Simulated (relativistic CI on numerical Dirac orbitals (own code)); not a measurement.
Line list: Forbidden lines, Pa XIV

These numbers are calculated, not measured: Dirac-Coulomb-Breit CI, separate exchange-only KLI orbitals for each configuration, model QED (radiative potential, 1s self-energy scaled to tabulated hydrogen-like ionisation energies), unscaled Slater integrals (own radial code, finite nucleus).

Configuration list (outside the closed core [Kr] 4d10 4f14 5s2): 5p6.5d10, 5p6.5d9.5f, 5p6.5d9.6s, 5p6.5d9.6p, 5p6.5d9.5g, 5p5.5d10.5f, 5p6.5d9.6d, 5p6.5d9.7s, 5p5.5d10.5g, 5p6.5d9.7p. Double excitations out of closed p, d and f shells are left out; levels of such configurations are missing from the list, as are those of other unlisted configurations, and high levels can miss mixing partners.

```
λ vac (Å)                  Lower                  Upper  Type   A (s⁻¹)  E lower (cm⁻¹)  E upper (cm⁻¹)
   162.41      5p6.5d10 1S_0 [1]    5p6.5d9.6s 3D_2 [5]    E2  1.22e+06               0          615709
   180.64      5p6.5d10 1S_0 [1]    5p6.5d9.6s 1D_2 [3]    E2  8.47e+05               0          553597
   383.88    5p6.5d9.6s 3D_3 [2]  5p6.5d9.5f 3H°_6 [14]    E3  1.84e-01          546617          807114
   1340.8   5p6.5d9.6p 3F°_3 [7]  5p6.5d9.5f 3H°_5 [13]    E2  1.10e+02          731440          806023
   1343.3  5p6.5d9.5f 3H°_6 [14]  5p6.5d9.5f 1H°_5 [29]    M1  3.83e+03          807114          881556
   1625.0  5p6.5d9.5f 3H°_5 [13]  5p6.5d9.5f 3H°_4 [26]    M1  2.92e+03          806023          867561
   1758.4    5p6.5d9.6s 1D_2 [3]    5p6.5d9.6s 3D_1 [4]    M1  3.67e+03          553597          610467
   1763.8  5p6.5d9.5f 3F°_4 [18]  5p6.5d9.5f 1H°_5 [29]    M1  1.09e+02          824859          881556
   2017.0  5p6.5d9.5f 3G°_5 [19]  5p6.5d9.5f 1H°_5 [29]    M1  5.75e+02          831977          881556
   3853.0  5p6.5d9.5f 3H°_5 [13]  5p6.5d9.5f 3G°_5 [19]    M1  1.47e+01          806023          831977
   4022.0  5p6.5d9.5f 3H°_6 [14]  5p6.5d9.5f 3G°_5 [19]    M1  1.10e+01          807114          831977
   8172.4  5p6.5d9.5f 3G°_4 [17]  5p6.5d9.5f 3G°_5 [19]    M1  1.52e+01          819741          831977
  91698.1  5p6.5d9.5f 3H°_5 [13]  5p6.5d9.5f 3H°_6 [14]    M1  1.81e-02          806023          807114
```

Terms are leading LS components. Brackets give the number of a level in order of energy, since labels repeat. The list gives strong lines, with weight on those to low levels, among the lowest 111 of 115 levels, so that lines to higher ones, which can be the strongest, are missing. Levels whose partners in the same complex of configurations lie outside the list can be far off, and so can their lines. Rates are taken at the computed energies, electric ones in the length gauge.

At this charge transitions that keep the count of f electrons are usually good to a few per cent. Levels and lines within the n = 5 or 6 shells can be off by up to 10 % or somewhat more, and those that change n by about 2 %, since core polarisation is missing. Levels that differ in their count of f electrons can be misplaced by several ten thousand cm⁻¹, since the correlation energy of f electrons is missing or only estimated; rates across such gaps can be off by orders of magnitude.

Question: From the table, what is the radiative lifetime of 5p6.5d9.5f 1H°_5?

Answer: The listed rates from this level add up to about 4.51e+03 s⁻¹, 98 % of its decay; with all channels τ = 2.17e-04 s.

LS names give the leading component of a level, which can be under half, so a name can repeat, a term be missing and a line seem to break the LS rules.

Cost: the calculation behind this took 1 s of wall time on one thread of Intel Xeon Platinum 8488C (Sapphire Rapids). The host was shared with other jobs.
